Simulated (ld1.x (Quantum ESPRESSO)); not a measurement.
# Which change was made? (Cm, RRKJ)

```json
{"Element": "Cm", "Generator": "ld1.x (Quantum ESPRESSO) 7.5", "Type": "norm-conserving RRKJ (Kleinman–Bylander form)", "Functional": "LDA (PZ)", "Relativity": "scalar-relativistic", "Frozen core": "[Xe] 4f14 5d10", "Valence charge": "18", "Reference configuration": "5f7 6s2 6p6 6d1 7s1 7p0 (charge +1)", "Partial waves": "6s (bound): rc 2.20 bohr; 6p (bound): rc 2.20 bohr; 5f (bound): rc 1.40 bohr; 6d (bound): rc 3.80 bohr", "Local potential": "the d channel", "Core correction": "none", "rho0": "0.02"}
```

Occupied shells without a wave of their own: 7s. They enter only through the test configuration that unscreens the potential.

Cutoffs, loose and tight: the cutoffs (Ry, on a coarse ladder) from which the occupation-weighted sum of valence levels, in a spherical-Bessel basis at the reference potential, stays within 10 and 1 mRy of its value at 400 Ry. They do not see the model core or the augmentation charge, which bear on the density cutoff. Test errors are all-electron minus pseudo excitation energies from the reference, over the configurations 5f7 6s2 6p6 6d1 7s2 7p0; 5f7 6s2 6p6 6d1 7s0 7p0; 5f7 6s2 6p6 6d0 7s0 7p0; 5f7 6s2 6p6 6d1 7s0 7p2; 5f7 6s2 6p5 6d1 7s2 7p0; 5f7 6s2 6p6 6d1 7s1 7p1; 5f7 6s2 6p6 6d2 7s0 7p0 (two spin-polarised tests are not counted in the largest error); variants that change the core or the reference have their own tests.

The base gives: outcome: generated, misses its reference levels by 1.19 eV; cutoff, loose: 100 Ry; cutoff, tight: 140 Ry; bound ghosts: none; largest test error (meV): -2032.

(1) After one change the result is: outcome: generated, misses its reference levels by 1.24 eV; cutoff, loose: 100 Ry; cutoff, tight: 140 Ry; bound ghosts: none; largest test error (meV): -2158. Which change was it?
A. fully relativistic
B. wave 5f (bound): rc 1.40 bohr becomes 5f (bound): rc 1.14 bohr
C. functional revPBE

Results:

(1) C. The others give: wave 5f (bound): rc 1.40 bohr becomes 5f (bound): rc 1.14 bohr → outcome: generated, misses its reference levels by 1.19 eV; cutoff, loose: 140 Ry; cutoff, tight: 160 Ry; bound ghosts: none; largest test error (meV): -2032 | fully relativistic → outcome: generated, misses its reference levels by 1.18 eV; cutoff, loose: 100 Ry; cutoff, tight: 140 Ry; bound ghosts: none; largest test error (meV): -1987.

Timing: 4 timed runs behind this took 2.5 to 3 s of wall time each, on one thread (processor not recorded).
